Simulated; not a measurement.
Reactions of C2H8AlN (`C[N](C)[AlH2]`).

Calculated with an electronic-structure code (gas phase, PBE0-D4/def2-TZVP geometries, no zero-point term in ΔE). CCSD(T)/CBS is the MP2 limit (def2-TZVPP, def2-QZVPP) plus CCSD(T) − MP2 in def2-TZVPP, frozen cores. Small cases extrapolate CCSD(T) itself. DFT in def2-TZVPP. B3LYP here is the variant with VWN-RPA as its local correlation; programs differ in this. Open shells (•) are unrestricted, without spin–orbit coupling. Spin–orbit coupling would lower the free atoms: a little for Al, C. Elements past krypton have def2 core potentials. For Br, Ge, Li, Sn outer-core shells are correlated without core-valence functions, so the limit isn't a true one: a few kJ/mol of doubt a bond, and 10 to 20 or more in all where bonds break to atoms. Scalar relativity is left out up to krypton. One conformer a species, not always the lowest.

```tsv
reaction	B3LYP-D4 (kcal/mol)
`C[N](C)[AlH2]` + `NBO` → `OB[NH][AlH2]` + dimethylamine	3.4
`C[N](C)[AlH2]` → Al• + 2 C• + 8 H• + N•	998.0
`C[N](C)[AlH2]` + `C[N]1[CH2][AlH]1` → `[AlH2][N]1[CH2][AlH]1` + `CN(C)C`	-2.0
`C[N](C)[AlH2]` + `[OH][Sn]([F])([F])[F]` → `C[O][Sn]([F])([F])[F]` + `C[NH][AlH2]`	6.2
`C[N](C)[AlH2]` → `[CH2]` (triplet) + `C[NH][AlH2]`	96.1
`C[N](C)[AlH2]` + `[OH][Al]1[CH2][NH]1` → `C[O][Al]1[CH2][NH]1` + `C[NH][AlH2]`	6.6
`C[N](C)[AlH2]` + `[OH][GeH]([OH])[Cl]` → `C[O][GeH]([OH])[Cl]` + `C[NH][AlH2]`	5.8
`C[N](C)[AlH2]` + `O[SiH](O)Br` → `O[SiH](Br)[O][AlH2]` + dimethylamine	-16.6
`C[N](C)[AlH2]` + `C[SiH2]BN` → `C[SiH2]B[NH][AlH2]` + dimethylamine	6.7
`C[N](C)[AlH2]` + `[Li][OH]` → `[Li][O]C` + `C[NH][AlH2]`	5.2
```

Give the CCSD(T)/CBS values in the same order. (An estimate is asked.)

The program gave: 2.6, 993.6, -3.5, 7.2, 97.3, 8.2, 6.7, -16.6, 6.2, 7.1 kcal/mol.

Largest T1 diagnostic: 0.018, for Al•.

Extrapolated directly: `C[N](C)[AlH2]` → Al• + 2 C• + 8 H• + N•.

Wall times of runs on species here (3 to 14 atoms): PBE0-D4/def2-TZVPP single point (21 runs), 0.5 to 6 s each on 2 to 4 threads; CCSD(T)/def2-QZVPP single point (6 runs), 3.2 to 78 s each on 2 threads, plus one NVIDIA H100 GPU for 3 of the runs; PBE0-D4/def2-TZVP relaxation (21 runs), 2.3 to 88 s each on 2 to 4 threads; PBE0-D4/def2-TZVP vibrational analysis (18 runs), 1.9 s to 5.2 min each on 2 to 4 threads. They ran on various AMD EPYC, Arm Neoverse and Intel Xeon processors (where recorded). Some hosts and some GPUs were shared, so the times are rough. The program was a development build.
